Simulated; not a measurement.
Results of a calculation; reference values are marked as such.
The barium ion Ba2+, 54 electrons, occupied as [Kr] 4d10 5p6 6p2 (not the ground configuration).

Code: a radial shooting solver on a logarithmic mesh with Libxc functionals. Model: scalar-relativistic Kohn-Sham, PBE, spin-polarised, spherical densities, finite nucleus; open shells are filled with parallel spins first (spin-orbit coupling, left out, can overturn this in heavy ions); Fermi nuclear charge, rms radius 4.8378 fm.

Energy parts (Ry):
| part | energy |
|---|---|
| total | -16263.4003 |
| kinetic | 17167.3088 |
| electron-nucleus | -39247.2049 |
| Hartree | 6209.4924 |
| exchange-correlation | -392.9966 |

Orbitals (lengths in bohr, moments of r in powers of bohr; r(90%) holds 90 % of the orbital's charge):
orbital,occ.,eigenvalue (Ry),<r^4>,r(90%)
1s up,1,-2740.396,2.074e-06,0.0461
1s down,1,-2740.394,2.074e-06,0.0461
2s up,1,-434.8979,0.0003467,0.170
2s down,1,-434.8971,0.0003467,0.170
2p up,3,-390.2111,0.0002524,0.157
2p down,3,-390.2096,0.0002524,0.157
3s up,1,-93.42786,0.01437,0.429
3s down,1,-93.42638,0.01437,0.429
3p up,3,-79.09947,0.01504,0.434
3p down,3,-79.09778,0.01504,0.434
3d up,5,-58.28621,0.01272,0.417
3d down,5,-58.28458,0.01272,0.417
4s up,1,-19.95583,0.3807,0.967
4s down,1,-19.95243,0.3805,0.967
4p up,3,-15.32849,0.5039,1.04
4p down,3,-15.32488,0.5035,1.04
4d up,5,-8.60098,0.8807,1.20
4d down,5,-8.59621,0.8790,1.20
5s up,0,-4.22559,11.00,2.24
5s down,0,-4.21042,10.97,2.24
5p up,3,-3.02697,18.88,2.57
5p down,3,-3.01154,18.61,2.56
5d up,0,-1.48735,72.48,3.63
5d down,0,-1.45894,63.91,3.52
6p up,2,-0.98296,481.7,5.75

The highest occupied level is 6p up at -13.374 eV. The configuration is held as typed, so some empty levels lie below it. Summed over all electrons, <r^2> = 72.37 bohr^2, which gives a Langevin (diamagnetic) susceptibility term of -57.3 x 10^-6 cm^3/mol. Spin moment in Bohr magnetons: 2. The electron density at the nucleus is 3.341e+05 e/bohr^3 (large components only). The spin density at the nucleus is -0.0139 e/bohr^3 (1s -0.1158, 2s 0.0295, 3s 0.0203, 4s 0.0521). The density falls to 0.001 e/bohr^3 at r = 5.29 bohr.

Timing: the run behind this took 0.32 s of wall time on one thread (processor not recorded).
